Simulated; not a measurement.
Cost and result for the atomization energy of `CC(C)(C)[O][Ge][Cl]` (16 atoms, 15 bonds).

```xyz
16

C     0.172   -1.384   -0.236
C     0.202    0.125   -0.051
C    -1.166    0.740   -0.304
C     1.245    0.753   -0.960
O     0.622    0.433    1.286
Ge    0.152    0.191    2.959
Cl   -1.731   -0.998    2.848
H     1.152   -1.810   -0.012
H    -0.081   -1.632   -1.269
H    -0.570   -1.843    0.419
H    -1.468    0.574   -1.341
H    -1.132    1.818   -0.127
H    -1.920    0.299    0.349
H     2.232    0.335   -0.751
H     1.288    1.832   -0.800
H     1.003    0.566   -2.009
```

The species carries charge 0 and has multiplicity 1. Correlated methods include outer-core shells of Ge, which these sets cover unevenly. Scalar relativity is left out up to krypton. The structure was optimised at the PBE0-D4/def2-TZVP level. It is one conformer, not always the lowest. Program: an electronic-structure code. All runs use 4 threads of an AMD EPYC 7R13 on a shared host and a share of an NVIDIA H100 80 GB. Times are those of one run each, without the atoms' runs, and a repeat can differ threefold. Electronic energies, without spin–orbit coupling; frozen cores. CCSD(T)/CBS adds CCSD(T) − MP2 in def2-TZVPP to the MP2 limit, and its time is that of the two runs behind it. T1 = 0.013. With those shells the extrapolation isn't a true limit. HSE06 is the plane-wave form, built on full-range PBE exchange.

CCSD(T)/CBS is a level of theory with its own doubt, some kJ/mol a heavy atom from the limit and from the frozen cores, so smaller differences don't rank the functionals.

```tsv
level	functions	wall time	atomization (kcal/mol)	difference from CCSD(T)/CBS	per bond
LDA (SPW92)/def2-TZVPP	371	2.7 s	1702.4	214.8	14.3
PBE0-D4/def2-TZVPP	371	6.5 s	1492.3	4.7	0.3
BLYP-D4/def2-TZVPP	371	7 s	1483.3	-4.3	-0.3
r2SCANh-D4/def2-TZVPP	371	7 s	1482.3	-5.3	-0.3
HSE06-D4/def2-TZVPP	371	7.5 s	1493.0	5.4	0.4
CCSD(T)/def2-SVP	165	7.5 s	1418.0	-69.6	-4.6
B2PLYP/def2-TZVPP	371	8 s	1468.9	-18.7	-1.2
ωB97M-V/def2-TZVPP (with forces)	371	9 s	1489.3	1.7	0.1
PBE-QIDH/def2-TZVPP	371	9.5 s	1480.0	-7.6	-0.5
revPBE-D4/def2-TZVPP	371	11 s	1483.2	-4.4	-0.3
MP2/def2-QZVPP	714	11 s	1496.2	8.6	0.6
CCSD(T)/def2-TZVPP	371	17 s	1451.5	-36.1	-2.4
CCSD(T)/CBS(def2)	–	28 s	1487.6	0.0	0.0
```

From r2SCAN to r2SCAN0 (25 % exact exchange), in def2-TZVPP and without D4, the atomization energy moves by −21.8 kcal/mol: exact exchange takes away binding that semilocal exchange gives to molecules. The D4 term adds +17.1 kcal/mol with B3LYP and +9.2 kcal/mol with PBE0; it sums over pairs of atoms, weighted by their polarisabilities, and B3LYP, whose exchange is more repulsive, gets the larger term. Leaving LDA and LC-ωPBE aside and taking each functional with its dispersion term where it has one, the values, not all of them listed here, spread over 73.9 kcal/mol, from BHLYP-D4 to PBE-D4. LDA lies +195.2 kcal/mol from PBE without D4, its usual overbinding.

B3LYP here is the variant with VWN-RPA as its local correlation; programs differ in this.

For some Ge, Se and Sn compounds the MP2-based and the directly extrapolated limit differ by 10 to 25 kJ/mol.
